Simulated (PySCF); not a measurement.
## Two-component Hartree-Fock for Pa⁸⁶⁺ (protactinium, charge +86)

Start: [He] 2s2 2p1; 2p3/2 filled at m_j = +3/2. Calculated with PySCF 2.14 in an even-tempered Gaussian basis (16 s from 86 bohr⁻², ratio 2.4; 13 p from 110 bohr⁻², ratio 2.4; 5 d from 350 bohr⁻², ratio 2.6; 4 f from 530 bohr⁻², ratio 2.6): generalised Hartree-Fock with the X2C-1e Hamiltonian and a Gaussian nucleus; one run each with spin-orbit coupling (SO) screened by Boettger's factors, then bare. This is a chosen level, not necessarily the ground level.

| spinor shell | electrons | ε, screened SO (eV) | ε, bare SO (eV) | weight of nominal j (bare SO) | rms radius, bare SO (bohr) |
| --- | --- | --- | --- | --- | --- |
| 1s1/2 | 2 | -124842.9 | -124843.5 | 1.000 | 0.0155 |
| 2s1/2 | 2 | -31169.4 | -31169.6 | 1.000 | 0.0607 |
| 2p3/2 | 1 | -26940.9 | -26920.2 | 1.000 | 0.0590 |

| quantity | screened SO | bare SO |
| --- | --- | --- |
| E (hartree) | -12715.33824 | -12714.57852 |
| M_J | 3/2 | 3/2 |
| ⟨J²⟩ | 3.750 | 3.750 |
| ⟨L²⟩ | 2.000 | 2.000 |
| ⟨S²⟩ | 0.750 | 0.750 |

Each row is a mean over spinors that exchange with the open shell spreads, by up to 86.212 eV (2s1/2).

Breit and QED terms are absent; they matter most for the inner s and p1/2 levels.

Densities and radii are taken from the X2C orbitals without a picture-change correction, which distorts them close to the nucleus.
